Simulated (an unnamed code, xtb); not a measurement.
One start relaxed at several levels (xtb for GFN2-xTB, else the unnamed code in def2-TZVP; the unnamed code runs restricted): H6O3Si2 (intended: SMILES O[Si](O)(O)[SiH3]), H8 moved onto Si2.

```xyz
11

O      1.7034     0.3142     1.3466
Si     0.3707    -0.4642     0.5957
O      0.9072    -1.9147    -0.1498
O     -0.8179    -0.8304     1.7796
Si    -0.5046     0.8914    -0.9513
H      1.3143     1.1135     1.7831
H      0.0956    -2.2992    -0.5673
H     -0.9819    -0.3701     0.0281
H     -0.9574     2.1344    -0.3095
H      0.5169     1.2020    -1.9622
H     -1.6464     0.2233    -1.5930
```
Charge 0, spin multiplicity 1.

Bonds are judged by distance (1.2 times the sum of covalent radii, 1.32 for bridging hydrogen, 1.5 where pieces are held stiffly; atoms across a flat four-ring of two O, N, S or halogen bridges, and doubly bridged s-block atoms, are not joined).

```json
[
 {"level": "GFN2-xTB", "first stationary point": "minimum of the loosely bound pieces", "lowering from it (kcal/mol)": "0.0", "final structure": "complex of H2O3Si + H4Si (closest contact Si···H 3.0 Å), O=[Si](O)O.[SiH4]", "point group": "C1", "O–Si bonds (Å)": "1.506 to 1.606", "Si–Si bonds (Å)": "-", "O–H bonds (Å)": "0.953 to 0.954", "lowest mode (cm⁻¹)": "23", "rough cost (core-s, shared machine)": "-"},
 {"level": "PBE", "first stationary point": "minimum", "lowering from it (kcal/mol)": "0.0", "final structure": "same bonds", "point group": "C1", "O–Si bonds (Å)": "1.653 to 1.667", "Si–Si bonds (Å)": "2.349", "O–H bonds (Å)": "0.970 to 0.972", "lowest mode (cm⁻¹)": "89", "rough cost (core-s, shared machine)": "500"},
 {"level": "B3LYP (VWN5)", "first stationary point": "minimum", "lowering from it (kcal/mol)": "0.0", "final structure": "same bonds", "point group": "C1", "O–Si bonds (Å)": "1.642 to 1.654", "Si–Si bonds (Å)": "2.347", "O–H bonds (Å)": "0.961 to 0.963", "lowest mode (cm⁻¹)": "92", "rough cost (core-s, shared machine)": "800"}
]
```

GFN2-xTB: The intended structure (SMILES O[Si](O)(O)[SiH3]) lies 2.64 kcal/mol higher at this level.
GFN2-xTB: Distances between the pieces and their soft modes are only loosely converged.
